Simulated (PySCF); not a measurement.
Ga(F)2(OH)(SH2) (F2GaH3OS), SMILES S.[F][Ga]([F])[OH] (of its parts, which are bonded in the computed structure), neutral, multiplicity 1. Atoms are numbered in the order given.

```xyz
8

Ga     0.4260     0.1812    -0.2085
F      1.0039     1.5392     0.7370
F      1.1946    -1.3699     0.1048
O     -0.2662     0.4561    -1.8290
H     -0.1679     1.3644    -2.1323
S     -1.7066    -0.5945     0.9336
H     -2.2422    -0.8177    -0.2893
H     -1.1478    -1.8256     1.0041
```
Charge 0, spin multiplicity 1.

Coordinates come from a PBE0-D3(BJ)/def2-SVP optimisation. The structure was generated by enumeration; whether it is a known compound was not checked. One conformer was computed; it need not be the lowest.

All values below come from PBE0-D3(BJ)/def2-SVP (PySCF 2.14.0).

Frequencies are harmonic and unscaled.

```csv
mode,ν (cm⁻¹),IR (km/mol),moving atoms (share of kinetic energy)
1,59,6.1,"O 35 %, H 27 %, F 18 %, S 13 %"
2,99,4.1,"F 62 %, S 20 %, H 9 %"
3,126,8.7,"H 63 %, F 15 %, S 11 %, O 11 %"
4,172,25.8,"O 38 %, F 29 %, H 15 %, Ga 12 %"
5,181,20.1,"F 33 %, H 25 %, S 17 %, Ga 16 %, O 9 %"
6,194,26.9,"F 40 %, S 34 %, Ga 12 %, H 10 %"
7,213,54.1,"F 38 %, Ga 28 %, O 18 %, H 14 %"
8,244,131.6,"H 58 %, Ga 16 %, S 14 %, F 8 %"
9,444,62.9,"H 87 %, S 8 %"
10,490,5.8,H 93 %
11,649,19.0,"F 68 %, O 29 %"
12,722,76.2,"F 66 %, Ga 26 %"
13,735,104.7,"O 47 %, Ga 27 %, F 25 %"
14,825,84.3,H 90 %
15,1182,0.1,H 97 %
16,2697,18.7,H 97 %
17,2719,21.5,H 97 %
18,3916,78.3,H 94 %
```
